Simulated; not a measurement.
Consider the formal exchange of groups at the Sb–B bond: `[BH2][SbH][CH3]` + `CC(=O)N(C)C` → `[CH3][SbH][C](C)=O` + `BN(C)C`.

Isolated molecules relaxed with PBE0-D4/def2-TZVP; ΔE leaves out vibrations. CCSD(T)/CBS adds triple-zeta CCSD(T) − MP2 to the extrapolated MP2 energy (def2 sets, frozen cores). DFT in def2-TZVPP. B3LYP here is the variant with VWN-RPA as its local correlation; programs differ in this. def2 core potentials past Kr. For Sb outer-core shells are correlated without core-valence functions, which leaves a few kJ/mol of doubt a bond. Each species was taken in one conformer, which may not be the lowest.

`[BH2][SbH][CH3]`:

Z-matrix (Å, degrees):
```
C
Sb 1 2.161
H 1 1.088 2 111.2
H 1 1.089 2 109.0 3 -121.4
H 1 1.090 2 107.8 3 120.2
B 2 2.197 1 99.9 3 -55.0
H 2 1.704 1 97.7 3 42.7
H 6 1.194 2 120.0 1 147.2
H 6 1.195 2 120.1 1 -40.8
```

`CC(=O)N(C)C`:

```xyz
15

C    -1.600    0.005    1.221
C    -0.941    0.559   -0.021
O    -1.504    1.399   -0.700
N     0.295    0.082   -0.343
C     0.963    0.587   -1.516
C     1.024   -0.902    0.409
H    -2.564    0.498    1.319
H    -1.007    0.200    2.117
H    -1.758   -1.073    1.149
H     0.318    1.320   -1.994
H     1.914    1.059   -1.245
H     1.173   -0.226   -2.219
H     0.454   -1.248    1.266
H     1.259   -1.770   -0.218
H     1.973   -0.489    0.773
```

`[CH3][SbH][C](C)=O`:

Cartesian coordinates in Å:
```
C -1.822 1.190 0.861
Sb -1.028 0.389 -0.968
C 0.937 -0.092 -0.008
C 1.855 -0.995 -0.780
O 1.227 0.388 1.050
H -1.062 1.056 1.632
H -2.031 2.251 0.730
H -2.739 0.669 1.133
H -1.550 -1.217 -0.686
H 2.756 -1.214 -0.204
H 2.123 -0.506 -1.721
H 1.333 -1.920 -1.039
```

`BN(C)C`:

Cartesian coordinates in Å:
```
B -1.345 -0.764 0.319
N -0.166 -0.094 0.039
C 0.670 -0.396 -1.100
C 0.353 0.978 0.857
H -1.977 -0.448 1.286
H -1.701 -1.642 -0.414
H 0.777 0.481 -1.749
H 0.231 -1.208 -1.676
H 1.675 -0.694 -0.778
H 0.449 1.902 0.275
H -0.315 1.160 1.697
H 1.348 0.727 1.245
```

| level | ΔE (kcal/mol) | difference from CCSD(T)/CBS |
| --- | --- | --- |
| PBE-D4 | -23.1 | 0.6 |
| r2SCAN-D4 | -22.1 | 1.6 |
| PBE0-D4 | -20.8 | 2.9 |
| B3LYP-D4 | -24.2 | -0.5 |
| ωB97X-V | -20.8 | 2.9 |
| ωB97M-V | -22.7 | 1.0 |
| B2PLYP | -23.8 | -0.1 |
| PBE | -23.1 | 0.6 |
| r2SCAN | -22.1 | 1.6 |
| PBE0 | -20.8 | 2.9 |
| B3LYP | -24.1 | -0.4 |
| HF/def2-TZVPP | -18.5 | 5.2 |
| MP2/def2-TZVPP | -23.2 | 0.5 |
| SCS-MP2/def2-TZVPP | -23.7 | 0.0 |
| CCSD/def2-TZVPP | -22.4 | 1.3 |
| CCSD(T)/def2-TZVPP | -23.3 | 0.4 |
| HF/def2-QZVPP | -18.7 | 5.0 |
| MP2/def2-QZVPP | -23.5 | 0.2 |
| SCS-MP2/def2-QZVPP | -24.1 | -0.4 |
| HF/CBS(def2) | -18.7 | 5.0 |
| MP2/CBS(def2) | -23.6 | 0.1 |
| CCSD/CBS(def2) | -22.9 | 0.8 |
| CCSD(T)/CBS | -23.7 | 0 |

Largest T1 diagnostic among the species: 0.015.

In def2-TZVPP, CCSD(T) changes the Hartree–Fock value by −4.8 kcal/mol (the triples alone add −0.8 kcal/mol) and MP2 changes it by −4.7 kcal/mol. From PBE to PBE0 (25 % exact exchange), in def2-TZVPP and without D4, ΔE moves by +2.4 kcal/mol.

CCSD(T)/CBS has its own doubt, a few kJ/mol and more with outer-core shells, so smaller differences from it don't rank the levels.

Wall times of runs on species here (9 to 15 atoms): PBE-D4/def2-TZVPP single point (4 runs), 1.5 to 9.5 s each on 2 to 4 threads, plus one NVIDIA H100 GPU for one of the runs; B3LYP-D4/def2-TZVPP single point (4 runs), 2.4 to 9.5 s each on 2 to 4 threads, plus one NVIDIA H100 GPU for one of the runs; wB97X-V/def2-TZVPP single point (4 runs), 4.3 to 17 s each on 2 to 4 threads, plus one NVIDIA H100 GPU for one of the runs; B97M-V/def2-TZVPP single point (3 runs), 4.3 to 20 s each on 2 threads, plus one NVIDIA H100 GPU for one of the runs; MP2/def2-QZVPP single point (4 runs), 12 to 56 s each on 2 to 4 threads, plus one NVIDIA H100 GPU for one of the runs; PBE0-D4/def2-TZVP vibrational analysis (3 runs), 66 s to 5.4 min each on 2 threads, plus one NVIDIA H100 GPU for one of the runs. They ran on various AMD EPYC, Arm Neoverse and Intel Xeon processors (where recorded). Some hosts and some GPUs were shared, and the program was a development build.
